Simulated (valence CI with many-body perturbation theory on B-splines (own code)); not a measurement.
**Questions on Pa⁵⁹⁺**

Computed by relativistic CI+MBPT: four valence electrons over a frozen Dirac-Fock core [Ar] 3d10, a basis of 9 s, 9 p, 8 d, 6 f, 3 g, 1 h functions for each j, with the one-electron correlation potential Σ1, the two-electron term Σ2, the three-electron term Σ3, Breit, model QED; selected CI, second order for the rest, scaled by the run's own slope (own B-spline code, finite nucleus).

The last digits are not significant, and no measured levels were compared; by estimate large intervals hold to a few tenths of a per cent, small ones and those within an open d or f shell to about a per cent.

Levels are named by their leading jj configuration (3d3/2^4 stands for four electrons in 3d with j = 3/2), which in mixed levels can hold well under half, so a name can repeat and another be missing.

Rates and lifetimes use the calculated energies. Strong lines usually hold to 10 to 20 %, long lifetimes can be off by a factor of two.

(1) What is the ground level?

(2) How well does LS coupling describe the low levels?

(3) Name the longest-lived excited levels whose lifetime is computed, and their main decay.

(4) What are the static dipole polarisabilities of the lowest levels?

(5) Where does the other parity begin?

Answers

(1) (4s^2 4p1/2^2) J=0, composition 68 % 4s²4p² ³P + 32 % 4s²4p² ¹S.

(2) Among the lowest 20 levels the leading LS term, summed over configurations, holds 59 % on average. For single configurations the figures are 58 % in LS and 97 % in jj coupling. Terms mix most in the J = 2 level at 727.76 eV, where the leading one holds 27 %.

(3) (4s^2 4p1/2 4p3/2) J=2 at 293.19 eV lives 81.1 ns, mostly by E2 to (4s^2 4p1/2^2) J=0; (4s^2 4p1/2 4p3/2) J=1 at 287.51 eV lives 6.91 ns, mostly by M1 to (4s^2 4p1/2^2) J=0; (4s^2 4p3/2 4d5/2) J=4 at 857.47 eV lives 4.02 ns, mostly by E1 to (4s 4p1/2^2 4d5/2) J=3.

(4) (4s^2 4p1/2^2) J=0 0.00845 bohr³, of which the core gives 0.000737.

(5) At (4s 4p1/2^2 4p3/2) J=2, 431.25 eV.

Timing: the calculation behind this took 39 s of wall time on one thread of Arm Neoverse V2. The host was shared with other jobs.
